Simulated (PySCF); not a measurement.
In(Cl)3(NH3) (Cl3H3InN), SMILES N.[Cl][In]([Cl])[Cl] (of its parts, which are bonded in the computed structure), neutral, multiplicity 1.

Geometry optimised at PBE-D3(BJ)/def2-SVP. The structure was generated by enumeration; whether it is a known compound was not checked. The def2 effective core potentials stand for the cores of In; spin–orbit coupling is left out.

The numbers are results of PBE-D3(BJ)/def2-SVP in PySCF 2.14.0, not measurements.

Frequencies are harmonic and unscaled.

Modes within 1.5 cm⁻¹ of each other (mostly degenerate sets) share a row, with their intensities summed.

Computed vibrational spectrum:
```
mode   ν (cm⁻¹)  IR (km/mol)  moving atoms (share of kinetic energy)
-----  --------  -----------  --------------------------------------
1–2          65          7.4                 N 47 %, Cl 25 %, H 23 %
3–4          88         11.4                        Cl 83 %, In 16 %
5           103         22.4                        Cl 57 %, In 38 %
6           149          0.0                                 H 100 %
7           317          6.0                                 Cl 92 %
8           334          3.2                 N 68 %, H 17 %, In 10 %
9–10        365         95.6                        Cl 70 %, In 29 %
11–12       566         89.8                          H 83 %, N 15 %
13         1108        161.5                          H 82 %, N 18 %
14–15      1567         42.2                                  H 95 %
16         3376         19.4                                  H 98 %
17–18      3512        101.7                           H 92 %, N 8 %
```
